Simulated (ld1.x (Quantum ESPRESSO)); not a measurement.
**Scattering properties, TM potential for cobalt**

- Element: cobalt (Co)
- Generator: ld1.x (Quantum ESPRESSO) 7.5
- Type: norm-conserving Troullier–Martins (Kleinman–Bylander form)
- Functional: LDA (PZ)
- Relativity: scalar-relativistic
- Frozen core: [Ne] 3s2
- Valence charge: 15
- Reference configuration: 3p6 3d7 4s2 4p0
- Partial waves: 4s (bound): rc 2.00 bohr; 3p (bound): rc 1.35 bohr; 3d (bound): rc 1.60 bohr
- Local potential: the d channel
- Core correction: Bessel-smoothed model core inside 1.05 bohr

The phase is arctan(r·u′/u) with u = r·R(r), unwrapped; energies in Ry, scanned from -7 to 5 Ry. A pole is an energy at which the radial function vanishes at the test radius. The pseudo phase is shifted by a multiple of π to meet the all-electron one at the reference energy, and phase errors are pseudo minus all-electron; the curves can meet again beyond the range given. Levels narrower than the energy grid can be missing from the lists of poles.

```
channel  radius (bohr)  reference energy (Ry)  poles, all-electron  poles, pseudo  unbroken range about the reference energy with phases within 0.05 rad  phase error 1 Ry above the reference energy (rad)
      s           2.19                  -0.42                 2.97           2.43                                                              below 2.5                                             -0.015
      p           2.19                  -4.82          -4.77, 4.20    -4.77, 4.65                                                             below -0.5                                             +0.002
      d           2.19                  -0.62                -0.38          -0.38                                                              below 1.2                                             +0.017
```

Note: ghost state, extra bound levels that the all-electron valence spectrum of the same l lacks: s at -187.6 eV. A true bound ghost makes a file unfit for plane-wave use.

Phases in the p channel:

```tsv
E (Ry)	all-electron	pseudo
-7.00	1.385	1.385
-6.48	1.375	1.375
-5.96	1.361	1.362
-5.44	1.337	1.337
-4.92	1.079	1.082
-4.40	-1.757	-1.756
-3.88	-1.795	-1.793
-3.36	-1.821	-1.818
-2.84	-1.849	-1.845
-2.32	-1.883	-1.877
-1.80	-1.928	-1.919
-1.28	-1.994	-1.977
-0.76	-2.099	-2.067
-0.24	-2.289	-2.220
0.28	-2.697	-2.523
0.80	-3.458	-3.140
1.32	-4.071	-3.851
1.84	-4.357	-4.239
2.36	-4.502	-4.429
2.88	-4.588	-4.537
3.40	-4.647	-4.607
3.92	-4.692	-4.657
4.44	-4.728	-4.698
4.96	-4.761	-4.732
```

Time and hardware: the calculation behind this needed 2 s of wall time on one thread (processor not recorded).
